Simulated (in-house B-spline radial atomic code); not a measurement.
Inner levels of copernicium as electrons are removed. A shift is the extra binding of the orbital against the neutral atom ([Rn] 5f14 6d10 7s2). The density at the nucleus is averaged over the nuclear charge. Computed with an all-electron radial atomic-structure program (B-spline basis): Dirac-Hartree-Fock, jj configuration that fills j = l - 1/2 first, finite nuclei.

For ions that NIST doesn't list, the configuration is carried over from the isoelectronic series.

A number in brackets counts the electrons of a j subshell.

```json
{"ion": "Cn17+", "configuration": "[Rn] 5f5/2(6) 5f7/2(3)", "shift of 3d3/2 (eV)": "372.87", "shift of 3d5/2 (eV)": "370.73", "shift of 3s1/2 (eV)": "372.17", "radius of 3d3/2 (bohr)": "0.1045", "radius of 3d5/2 (bohr)": "0.11093", "radius of 3s1/2 (bohr)": "0.10673", "Σ<r²> (bohr²)": "21.31", "change of density at nucleus (bohr⁻³)": "6943.4"}
{"ion": "Cn18+", "configuration": "[Rn] 5f5/2(6) 5f7/2(2)", "shift of 3d3/2 (eV)": "411.28", "shift of 3d5/2 (eV)": "408.65", "shift of 3s1/2 (eV)": "410.42", "radius of 3d3/2 (bohr)": "0.1045", "radius of 3d5/2 (bohr)": "0.11092", "radius of 3s1/2 (bohr)": "0.10673", "Σ<r²> (bohr²)": "20.46", "change of density at nucleus (bohr⁻³)": "8480.4"}
{"ion": "Cn19+", "configuration": "[Rn] 5f5/2(6) 5f7/2(1)", "shift of 3d3/2 (eV)": "?", "shift of 3d5/2 (eV)": "?", "shift of 3s1/2 (eV)": "?", "radius of 3d3/2 (bohr)": "?", "radius of 3d5/2 (bohr)": "?", "radius of 3s1/2 (bohr)": "?", "Σ<r²> (bohr²)": "?", "change of density at nucleus (bohr⁻³)": "?"}
{"ion": "Cn20+", "configuration": "[Rn] 5f5/2(6)", "shift of 3d3/2 (eV)": "490.96", "shift of 3d5/2 (eV)": "487.28", "shift of 3s1/2 (eV)": "489.76", "radius of 3d3/2 (bohr)": "0.10449", "radius of 3d5/2 (bohr)": "0.11091", "radius of 3s1/2 (bohr)": "0.10672", "Σ<r²> (bohr²)": "18.871", "change of density at nucleus (bohr⁻³)": "11712"}
{"ion": "Cn21+", "configuration": "[Rn] 5f5/2(5)", "shift of 3d3/2 (eV)": "532.23", "shift of 3d5/2 (eV)": "529.11", "shift of 3s1/2 (eV)": "531.5", "radius of 3d3/2 (bohr)": "0.10449", "radius of 3d5/2 (bohr)": "0.11091", "radius of 3s1/2 (bohr)": "0.10672", "Σ<r²> (bohr²)": "18.136", "change of density at nucleus (bohr⁻³)": "13481.2"}
{"ion": "Cn22+", "configuration": "[Rn] 5f5/2(4)", "shift of 3d3/2 (eV)": "574.39", "shift of 3d5/2 (eV)": "571.86", "shift of 3s1/2 (eV)": "574.16", "radius of 3d3/2 (bohr)": "0.10448", "radius of 3d5/2 (bohr)": "0.1109", "radius of 3s1/2 (bohr)": "0.10672", "Σ<r²> (bohr²)": "17.432", "change of density at nucleus (bohr⁻³)": "15301.2"}
{"ion": "Cn23+", "configuration": "[Xe] 4f14 5d10 5f5/2(6) 5f7/2(2) 6s2 6p1/2(1)", "shift of 3d3/2 (eV)": "558.5", "shift of 3d5/2 (eV)": "555.44", "shift of 3s1/2 (eV)": "557.23", "radius of 3d3/2 (bohr)": "0.10448", "radius of 3d5/2 (bohr)": "0.1109", "radius of 3s1/2 (bohr)": "0.10672", "Σ<r²> (bohr²)": "14.479", "change of density at nucleus (bohr⁻³)": "10609.5"}
{"ion": "Cn24+", "configuration": "[Xe] 4f14 5d10 5f5/2(6) 5f7/2(2) 6s2", "shift of 3d3/2 (eV)": "?", "shift of 3d5/2 (eV)": "?", "shift of 3s1/2 (eV)": "?", "radius of 3d3/2 (bohr)": "?", "radius of 3d5/2 (bohr)": "?", "radius of 3s1/2 (bohr)": "?", "Σ<r²> (bohr²)": "?", "change of density at nucleus (bohr⁻³)": "?"}
{"ion": "Cn25+", "configuration": "[Xe] 4f14 5d10 5f5/2(6) 5f7/2(1) 6s2", "shift of 3d3/2 (eV)": "634.94", "shift of 3d5/2 (eV)": "631.3", "shift of 3s1/2 (eV)": "633.49", "radius of 3d3/2 (bohr)": "0.10447", "radius of 3d5/2 (bohr)": "0.11089", "radius of 3s1/2 (bohr)": "0.10671", "Σ<r²> (bohr²)": "12.958", "change of density at nucleus (bohr⁻³)": "9565.2"}
{"ion": "Cn26+", "configuration": "[Xe] 4f14 5d10 5f5/2(6) 6s2", "shift of 3d3/2 (eV)": "?", "shift of 3d5/2 (eV)": "?", "shift of 3s1/2 (eV)": "?", "radius of 3d3/2 (bohr)": "?", "radius of 3d5/2 (bohr)": "?", "radius of 3s1/2 (bohr)": "?", "Σ<r²> (bohr²)": "?", "change of density at nucleus (bohr⁻³)": "?"}
{"ion": "Cn27+", "configuration": "[Xe] 4f14 5d10 5f5/2(5) 6s2", "shift of 3d3/2 (eV)": "723.87", "shift of 3d5/2 (eV)": "720.21", "shift of 3s1/2 (eV)": "722.71", "radius of 3d3/2 (bohr)": "0.10446", "radius of 3d5/2 (bohr)": "0.11087", "radius of 3s1/2 (bohr)": "0.10671", "Σ<r²> (bohr²)": "11.83", "change of density at nucleus (bohr⁻³)": "13002.5"}
{"ion": "Cn28+", "configuration": "[Xe] 4f14 5d10 5f5/2(4) 6s2", "shift of 3d3/2 (eV)": "769.65", "shift of 3d5/2 (eV)": "766.6", "shift of 3s1/2 (eV)": "769", "radius of 3d3/2 (bohr)": "0.10445", "radius of 3d5/2 (bohr)": "0.11086", "radius of 3s1/2 (bohr)": "0.1067", "Σ<r²> (bohr²)": "11.301", "change of density at nucleus (bohr⁻³)": "14845.6"}
{"ion": "Cn29+", "configuration": "[Xe] 4f14 5d10 5f5/2(3) 6s2", "shift of 3d3/2 (eV)": "816.29", "shift of 3d5/2 (eV)": "813.88", "shift of 3s1/2 (eV)": "816.19", "radius of 3d3/2 (bohr)": "0.10443", "radius of 3d5/2 (bohr)": "0.11086", "radius of 3s1/2 (bohr)": "0.1067", "Σ<r²> (bohr²)": "10.79", "change of density at nucleus (bohr⁻³)": "16742.2"}
{"ion": "Cn30+", "configuration": "[Xe] 4f14 5d10 5f5/2(2) 6s2", "shift of 3d3/2 (eV)": "863.8", "shift of 3d5/2 (eV)": "862.06", "shift of 3s1/2 (eV)": "864.26", "radius of 3d3/2 (bohr)": "0.10442", "radius of 3d5/2 (bohr)": "0.11085", "radius of 3s1/2 (bohr)": "0.10669", "Σ<r²> (bohr²)": "10.296", "change of density at nucleus (bohr⁻³)": "18688.6"}
{"ion": "Cn31+", "configuration": "[Xe] 4f14 5d10 5f5/2(1) 6s2", "shift of 3d3/2 (eV)": "912.17", "shift of 3d5/2 (eV)": "911.11", "shift of 3s1/2 (eV)": "913.2", "radius of 3d3/2 (bohr)": "0.10441", "radius of 3d5/2 (bohr)": "0.11084", "radius of 3s1/2 (bohr)": "0.10669", "Σ<r²> (bohr²)": "9.8187", "change of density at nucleus (bohr⁻³)": "20690.5"}
```

**Question.** Fill in the row of Cn19+.

**Answer.** shift of 3d3/2 (eV): 450.64; shift of 3d5/2 (eV): 447.5; shift of 3s1/2 (eV): 449.62; radius of 3d3/2 (bohr): 0.1045; radius of 3d5/2 (bohr): 0.11092; radius of 3s1/2 (bohr): 0.10673; Σ<r²> (bohr²): 19.648; change of density at nucleus (bohr⁻³): 10069.2.

**Question.** Fill in the row of Cn24+.

**Answer.** shift of 3d3/2 (eV): 591.84; shift of 3d5/2 (eV): 588.75; shift of 3s1/2 (eV): 590.58; radius of 3d3/2 (bohr): 0.10447; radius of 3d5/2 (bohr): 0.1109; radius of 3s1/2 (bohr): 0.10671; Σ<r²> (bohr²): 13.56; change of density at nucleus (bohr⁻³): 7972.1.

**Question.** Fill in the row of Cn26+.

**Answer.** shift of 3d3/2 (eV): 678.96; shift of 3d5/2 (eV): 674.73; shift of 3s1/2 (eV): 677.31; radius of 3d3/2 (bohr): 0.10447; radius of 3d5/2 (bohr): 0.11088; radius of 3s1/2 (bohr): 0.10671; Σ<r²> (bohr²): 12.378; change of density at nucleus (bohr⁻³): 11211.2.

Cost: 16 timed runs behind this needed 0.91 to 2.6 s of wall time each (median 1.3 s), on one thread (processor not recorded).
